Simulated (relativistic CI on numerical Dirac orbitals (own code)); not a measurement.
## Energy levels of Lr⁷¹⁺

Calculated at this level of theory: Dirac-Coulomb-Breit CI, KLI orbitals optimised for each configuration, a model potential for QED, unscaled Slater integrals (own radial code, finite nucleus).

Configuration list (outside the closed core [Ar] 3d10): 4s2 4p2, 4s2 4p 4d, 4s 4p3, 4s2 4d2, 4p4, 4s2 4p 4f, 4s 4p2 4d, 4s2 4f2, 4s 4p2 4f, 4p2 4d2, 4s2 4d 4f, 4s 4p 4d2, 4p3 4d, 4p2 4f2, 4s 4p 4d 4f, 4p3 4f, 4s 4p 4f2, 4s2 4d 5s, 4s2 4p 5s, 4p2 4d 4f, 4s2 4f 5s, 4s2 4p 5p, 4s 4p 4d 5s, 4p3 5s, 4s2 4p 5d, 4s 4p2 5s, 4s 4p 4f 5s, 4s2 4p 5f, 4s2 4p 5g, 4p2 4d 5s, 4s 4p2 5p, 4s2 5s2, 4p2 4f 5s, 4s 4p2 5d, 4s2 4p 6s, 4s 4p2 5f. Levels of other configurations are missing.

The lowest level is 4s2 4p2 3P_0, with 68 % of that term; Hund's rules for 4s2 4p2 give 3P with J = 0, in agreement.

| No. | Configuration | Term | J | E (eV) | % | Next component (%) | Landé g | jj configuration (%) |
| --- | --- | --- | --- | --- | --- | --- | --- | --- |
| 1 | 4s2 4p2 | 3P | 0 | 0.00 | 68 | 32 1S |  | 4p1/2^2 (100) |
| 2 | 4s2 4p2 | 3P | 1 | 577.94 | 100 |  | 1.490 | 4p1/2 4p3/2 (100) |
| 3 | 4s2 4p2 | 1D | 2 | 584.50 | 66 | 34 3P | 1.157 | 4p1/2 4p3/2 (100) |
| 4 | 4s 4p3 | 3P° | 2 | 760.35 | 49 | 24 5S° | 1.504 | 4s 4p3/2 (99) |
| 5 | 4s 4p3 | 1P° | 1 | 783.45 | 29 | 29 3D° | 1.112 | 4s 4p3/2 (94) |
| 6 | 4s2 4p 4d | 3F° | 2 | 837.46 | 75 | 20 1D° | 0.752 | 4p1/2 4d3/2 (100) |
| 7 | 4s2 4p 4d | 3D° | 1 | 870.43 | 48 | 30 1P° | 0.843 | 4p1/2 4d3/2 (94) |
| 8 | 4s2 4p 4d | 3P° | 2 | 966.63 | 47 | 34 3D° | 1.281 | 4p1/2 4d5/2 (99) |
| 9 | 4s2 4p 4d | 3F° | 3 | 968.56 | 48 | 30 1F° | 1.101 | 4p1/2 4d5/2 (99) |
| 10 | 4s 4p2 4d | 3D | 1 | 1022.36 | 47 | 35 5F | 0.467 | 4s 4p1/2^2 4d3/2 (100) |
| 11 | 4s 4p2 4d | 3D | 2 | 1029.18 | 30 | 16 3F | 1.109 | 4s 4p1/2^2 4d3/2 (99) |
| 12 | 4s 4p2 4d | 3D | 3 | 1147.23 | 38 | 17 5D | 1.330 | 4s 4p1/2^2 4d5/2 (98) |
| 13 | 4s 4p2 4d | 3D | 2 | 1160.49 | 25 | 25 3F | 1.040 | 4s 4p1/2^2 4d5/2 (97) |
| 14 | 4s2 4p2 | 3P | 2 | 1167.78 | 64 | 33 1D | 1.313 | 4p3/2^2 (98) |
| 15 | 4s2 4p2 | 1S | 0 | 1182.69 | 67 | 32 3P |  | 4p3/2^2 (99) |
| 16 | 4s2 4p 4f | 3G | 3 | 1242.28 | 73 | 19 1F | 0.814 | 4p1/2 4f5/2 (100) |
| 17 | 4s2 4p 4f | 3F | 2 | 1253.41 | 45 | 32 1D | 0.878 | 4p1/2 4f5/2 (99) |
| 18 | 4s2 4p 4f | 3D | 3 | 1284.30 | 53 | 30 3F | 1.194 | 4p1/2 4f7/2 (98) |
| 19 | 4s2 4p 4f | 3G | 4 | 1284.82 | 42 | 32 1G | 1.074 | 4p1/2 4f7/2 (100) |
| 20 | 4s 4p3 | 3D° | 2 | 1329.48 | 49 | 47 5S° | 1.548 | 4s 4p1/2 4p3/2^2 (98) |
| 21 | 4s 4p3 | 3D° | 3 | 1344.77 | 97 | 1 4s2 4p 4d 3F° | 1.317 | 4s 4p1/2 4p3/2^2 (97) |
| 22 | 4s 4p3 | 3P° | 0 | 1353.41 | 95 | 5 4s2 4p 4d 3P° |  | 4s 4p1/2 4p3/2^2 (95) |
| 23 | 4s 4p3 | 3P° | 1 | 1367.46 | 41 | 19 3S° | 1.301 | 4s 4p1/2 4p3/2^2 (95) |
| 24 | 4s 4p3 | 1D° | 2 | 1368.54 | 70 | 14 3D° | 1.083 | 4s 4p1/2 4p3/2^2 (91) |
| 25 | 4s 4p3 | 3S° | 1 | 1371.80 | 35 | 25 3D° | 1.330 | 4s 4p1/2 4p3/2^2 (99) |
| 26 | 4s 4p2 4f | 3F° | 2 | 1428.61 | 45 | 31 5G° | 0.649 | 4s 4p1/2^2 4f5/2 (98) |
| 27 | 4s 4p2 4f | 3F° | 3 | 1431.16 | 30 | 15 3G° | 1.053 | 4s 4p1/2^2 4f5/2 (98) |
| 28 | 4s2 4p 4d | 3D° | 2 | 1443.31 | 48 | 20 1D° | 1.048 | 4p3/2 4d3/2 (89) |
| 29 | 4s2 4p 4d | 3F° | 3 | 1444.83 | 50 | 37 1F° | 1.070 | 4p3/2 4d3/2 (98) |
| 30 | 4s2 4p 4d | 3P° | 0 | 1446.07 | 94 | 5 4s 4p3 3P° |  | 4p3/2 4d3/2 (94) |
| 31 | 4s2 4p 4d | 3P° | 1 | 1446.26 | 53 | 37 3D° | 1.087 | 4p3/2 4d3/2 (95) |
| 32 | 4s 4p2 4f | 3F° | 4 | 1466.75 | 39 | 18 5D° | 1.247 | 4s 4p1/2^2 4f7/2 (100) |
| 33 | 4s 4p2 4f | 3F° | 3 | 1473.14 | 25 | 24 3G° | 1.012 | 4s 4p1/2^2 4f7/2 (98) |
| 34 | 4s2 4p 4d | 3F° | 4 | 1537.43 | 99 |  | 1.239 | 4p3/2 4d5/2 (99) |
| 35 | 4s2 4p 4d | 3P° | 2 | 1547.17 | 43 | 43 1D° | 1.217 | 4p3/2 4d5/2 (98) |
| 36 | 4p4 | 3P | 2 | 1549.82 | 57 | 28 1D | 1.300 | 4p3/2^2 (85) |
| 37 | 4p4 | 1S | 0 | 1563.34 | 53 | 28 3P |  | 4p3/2^2 (81) |
| 38 | 4s2 4p 4d | 3D° | 3 | 1565.59 | 65 | 32 1F° | 1.212 | 4p3/2 4d5/2 (98) |
| 39 | 4s2 4p 4d | 1P° | 1 | 1571.24 | 62 | 26 3P° | 1.071 | 4p3/2 4d5/2 (98) |
| 40 | 4s 4p2 4d | 5D | 1 | 1584.16 | 49 | 23 5F | 1.108 | 4s 4p1/2 4p3/2 4d3/2 (100) |
| 41 | 4s 4p2 4d | 5D | 0 | 1584.63 | 76 | 14 3P |  | 4s 4p1/2 4p3/2 4d3/2 (90) |
| 42 | 4s 4p2 4d | 5F | 2 | 1585.44 | 42 | 22 3F | 1.067 | 4s 4p1/2 4p3/2 4d3/2 (93) |
| 43 | 4s 4p2 4d | 5F | 3 | 1589.92 | 41 | 36 3F | 1.115 | 4s 4p1/2 4p3/2 4d3/2 (99) |
| 44 | 4s 4p2 4d | 3G | 4 | 1604.11 | 33 | 27 3F | 1.142 | 4s 4p1/2 4p3/2 4d3/2 (98) |
| 45 | 4s 4p2 4d | 3F | 2 | 1616.06 | 61 | 13 3P | 0.920 | 4s 4p1/2 4p3/2 4d3/2 (95) |
| 46 | 4s 4p2 4d | 3D | 3 | 1621.14 | 25 | 24 1F | 1.133 | 4s 4p1/2 4p3/2 4d3/2 (98) |
| 47 | 4s 4p2 4d | 3D | 1 | 1622.64 | 22 | 19 3P | 1.210 | 4s 4p1/2 4p3/2 4d3/2 (99) |
| 48 | 4s 4p2 4d | 3D | 2 | 1625.12 | 31 | 21 3P | 1.351 | 4s 4p1/2 4p3/2 4d3/2 (95) |
| 49 | 4s 4p2 4d | 3D | 1 | 1626.46 | 37 | 21 5P | 1.231 | 4s 4p1/2 4p3/2 4d3/2 (99) |
| 50 | 4s 4p2 4d | 3G | 3 | 1626.62 | 29 | 25 3F | 1.065 | 4s 4p1/2 4p3/2 4d3/2 (98) |
| 51 | 4s 4p2 4d | 3D | 1 | 1648.38 | 39 | 25 1P | 0.994 | 4s 4p1/2 4p3/2 4d3/2 (98) |
| 52 | 4s 4p2 4d | 3F | 2 | 1650.97 | 31 | 23 1D | 0.993 | 4s 4p1/2 4p3/2 4d3/2 (90) |
| 53 | 4s 4p2 4d | 3P | 0 | 1652.51 | 68 | 15 1S |  | 4s 4p1/2 4p3/2 4d3/2 (82) |
| 54 | 4s 4p2 4d | 5D | 4 | 1693.80 | 46 | 34 5F | 1.380 | 4s 4p1/2 4p3/2 4d5/2 (99) |
| 55 | 4s 4p2 4d | 3G | 5 | 1711.20 | 63 | 36 5F | 1.259 | 4s 4p1/2 4p3/2 4d5/2 (99) |
| 56 | 4s 4p2 4d | 3P | 2 | 1712.13 | 34 | 17 5P | 1.362 | 4s 4p1/2 4p3/2 4d5/2 (98) |
| 57 | 4s2 4d2 | 3F | 2 | 1718.43 | 60 | 23 1D | 0.811 | 4d3/2^2 (86) |
| 58 | 4s 4p2 4d | 3F | 3 | 1721.27 | 41 | 25 5P | 1.281 | 4s 4p1/2 4p3/2 4d5/2 (98) |
| 59 | 4s 4p2 4d | 3D | 3 | 1728.40 | 62 | 12 1F | 1.295 | 4s 4p1/2 4p3/2 4d5/2 (98) |
| 60 | 4s 4p2 4d | 3P | 1 | 1729.87 | 34 | 31 3D | 1.154 | 4s 4p1/2 4p3/2 4d5/2 (97) |
| 61 | 4s 4p2 4d | 3F | 4 | 1732.15 | 39 | 38 1G | 1.154 | 4s 4p1/2 4p3/2 4d5/2 (96) |
| 62 | 4s2 4d2 | 3P | 0 | 1734.18 | 57 | 32 1S |  | 4d3/2^2 (89) |
| 63 | 4s 4p2 4d | 1D | 2 | 1734.34 | 34 | 19 3P | 1.089 | 4s 4p1/2 4p3/2 4d5/2 (93) |
| 64 | 4s 4p2 4d | 3D | 3 | 1739.64 | 42 | 27 3F | 1.234 | 4s 4p1/2 4p3/2 4d5/2 (97) |
| 65 | 4s 4p2 4d | 3F | 4 | 1742.63 | 59 | 25 3G | 1.175 | 4s 4p1/2 4p3/2 4d5/2 (94) |
| 66 | 4s 4p2 4d | 3D | 1 | 1744.19 | 38 | 30 1P | 0.936 | 4s 4p1/2 4p3/2 4d5/2 (96) |
| 67 | 4s 4p2 4d | 3S | 1 | 1754.38 | 29 | 24 3P | 1.323 | 4s 4p1/2 4p3/2 4d5/2 (97) |
| 68 | 4s 4p2 4d | 3P | 0 | 1755.01 | 51 | 42 1S |  | 4s 4p1/2 4p3/2 4d5/2 (94) |
| 69 | 4s 4p2 4d | 3D | 2 | 1756.57 | 41 | 26 1D | 1.160 | 4s 4p1/2 4p3/2 4d5/2 (95) |
| 70 | 4s 4p2 4d | 1F | 3 | 1758.65 | 45 | 31 3F | 1.065 | 4s 4p1/2 4p3/2 4d5/2 (95) |

Energies count from the lowest computed level; ° marks odd parity. Filled j subshells are mostly left out of the jj labels.

The mean weight of the leading LS term, summed over parents, in these 70 levels is 50 %, and that of the leading jj configuration (from the same eigenvectors) 96 %, so jj coupling describes them better and the LS labels are nominal.

At this charge energies of transitions that change n are usually good to better than 1 %, and those within a shell (Δn = 0) to a few per cent.

LS names give the leading component of a level, which can be under half, so a name can repeat, a term be missing and a line seem to break the LS rules.

The calculation behind this took 3.1 s (wall time) on one thread (processor not recorded).
